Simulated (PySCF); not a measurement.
PySCF was given this input:
```python
from pyscf import gto, scf, dft, solvent

mol = gto.Mole()
mol.atom = '''
    Te   -0.30154657   -0.28540309    0.38677778
    H    -1.32486444   -0.80170241   -0.79095658
    Cl    1.00031094    0.92015664   -1.13655813
'''
mol.basis = 'def2-svp'
mol.ecp = {'Te': 'def2-svp'}
mol.verbose = 4
mol.build()

mf = dft.RKS(mol)
mf.xc = 'b3lyp'
mf = mf.PCM()
mf.with_solvent.method = 'IEF-PCM'
mf.with_solvent.eps = 32.613
mf.kernel()
mf.analyze()
```

Question: Predict the HOMO-LUMO gap from B3LYP/def2-SVP, IEF-PCM(methanol) in PySCF.

Answer: 3.73 eV

Question: What nuclear repulsion energy does B3LYP/def2-SVP, IEF-PCM(methanol) give?

Answer: 103.1398 Eh

Question: Predict the dipole moment from B3LYP/def2-SVP, IEF-PCM(methanol).

Answer: 2.61 D

Question: Estimate the HOMO energy that B3LYP/def2-SVP, IEF-PCM(methanol) returns for this input.

Answer: -6.11 eV

Question: What total energy does B3LYP/def2-SVP, IEF-PCM(methanol) give?

Answer: -728.776480 Ha
